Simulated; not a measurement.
Q: Neutral tennessine, configuration [Rn] 5f14 6d10 7s2 7p5 (a chosen configuration; the ground configuration is not known). Method: scalar-relativistic Kohn-Sham, PBE, spin-polarised, spherical densities, finite nucleus; open shells are filled with parallel spins first (spin-orbit coupling, left out, can overturn this in heavy ions); Fermi nuclear charge, rms radius 6.13 fm (estimated from 0.836 A^(1/3) + 0.57 fm); computed with a radial shooting solver on a logarithmic mesh with Libxc functionals. Some entries of the table are withheld. Estimate them.

orbital  occ.  eigenvalue (eV)  <r^2> (bohr^2)
1s up       1        -217276.7       0.0001193
1s down     1        -217276.7       0.0001193
2s up       1        -45274.09        0.001723
2s down     1        -45274.08        0.001723
2p up       3        -32821.86        0.001900
2p down     3        -32821.86        0.001900
3s up       1        -12277.94         0.01134
3s down     1        -12277.93         0.01134
3p up       3        -8977.657         0.01422
3p down     3        -8977.650         0.01422
3d up       5        -7161.963         0.01228
3d down     5        -7161.958         0.01228
4s up       1        -3598.383         0.05058
4s down     1        -3598.375         0.05058
4p up       3        -2532.974         0.06628
4p down     3        -2532.966         0.06628
4d up       5        -1843.801         0.07172
4d down     5        -1843.792         0.07172
4f up       7        -1228.692         0.06408
4f down     7        -1228.684         0.06408
5s up       1        -985.0278          0.1918
5s down     1        -985.0117          0.1918
5p up       3        -626.2868          0.2641
5p down     3        -626.2723          0.2641
5d up       5        -370.6720          0.3345
5d down     5        -370.6540          0.3345
6s up       1        -206.0742          0.7506
6s down     1        -206.0332          0.7507
5f up       7        -140.1805          0.4507
5f down     7        -140.1561          0.4506
6p up       3              (1)           1.171
6p down     3              (2)           1.170
6d up       5         -31.2294           2.071
6d down     5         -31.1156           2.058
7s up       1         -24.7374           3.926
7s down     1         -24.3730           3.895
7p up       3          -6.4088           9.235
7p down     2          -5.8684           9.413

A: 
(1) 6p up eigenvalue (eV): -103.0918
(2) 6p down eigenvalue (eV): -103.0561

Time and hardware: the calculation behind this took 0.51 s on one thread (processor not recorded).
